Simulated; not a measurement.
`[CH3][W]([NH2])(=[O])=[S]` + HCl → `[NH2][W](=[O])(=[S])[Cl]` + CH₄ at 500 K and 1 bar (ligand exchange at a W–C bond).

Isolated molecules relaxed with PBE0-D4/def2-TZVP; ΔE leaves out vibrations. CBS: MP2 limit from def2 TZ/QZ plus the TZ coupled-cluster correction, frozen cores. This one scheme is used for every species. Elements past krypton have def2 core potentials. For W outer-core shells are correlated without core-valence functions, which leaves a few kJ/mol of doubt a bond. One conformer a species, not always the lowest.

```csv
species,CCSD(T)/CBS energy (Eh),H − E (kJ/mol),S (J/(mol·K))
`[CH3][W]([NH2])(=[O])=[S]`,-635.80701,224.1,434.7
HCl,-460.38127,32.5,201.9
`[NH2][W](=[O])(=[S])[Cl]`,-1055.77782,127.8,417.5
CH₄,-40.46206,135.6,206.8
```

H − E and S are ideal-gas, rigid-rotor, harmonic terms from PBE0-D4/def2-TZVP, for one conformer and one mirror image of each species. 1 Eh = 2625.50 kJ/mol, R = 8.31446 J/(mol·K).

Task: By hand: ΔE, ΔH, ΔS and ΔG.

Result: ΔE = (-1055.77782) + (-40.46206) − (-635.80701) − (-460.38127) = -0.05160 Eh = -135.5 kJ/mol. Δ(H − E) = 127.8 + 135.6 − 224.1 − 32.5 = 6.8, so ΔH = -128.7 kJ/mol. ΔS = 417.5 + 206.8 − 434.7 − 201.9 = -12.3 J/(mol·K). ΔG = -128.7 − 500 × (-12.3)/1000 = -122.5 kJ/mol.

Task: By hand: the equilibrium constant, and the temperature at which ΔG would vanish if ΔH and ΔS stayed fixed.

Result: log₁₀ K = −ΔG/(RT ln 10) = 12.8. ΔG = 0 at ΔH/ΔS = 10463 K, far beyond where these terms or the molecules hold.

The number of gas molecules stays the same, so ΔS is small and ΔH decides. A doubt of 5 kJ/mol in ΔE shifts log₁₀ K by 0.5 here. Other conformers and mirror images would add mixing entropy, several J/(mol·K) or more a flexible species. These are equilibria of isolated gas molecules and say nothing of rates. Largest T1 diagnostic: 0.022 (customary marks: 0.02 for closed shells, 0.045 for open ones).

Wall times of runs on species here (2 to 10 atoms): PBE0-D4/def2-TZVP relaxation (4 runs), 0.65 to 37 s each; PBE0-D4/def2-TZVP vibrational analysis (4 runs), 1.5 s to 2.4 min each. They ran on 2 to 4 threads of Arm Neoverse V1 or Arm Neoverse V2 (where recorded). Some hosts were shared with other jobs. The program was a development build.
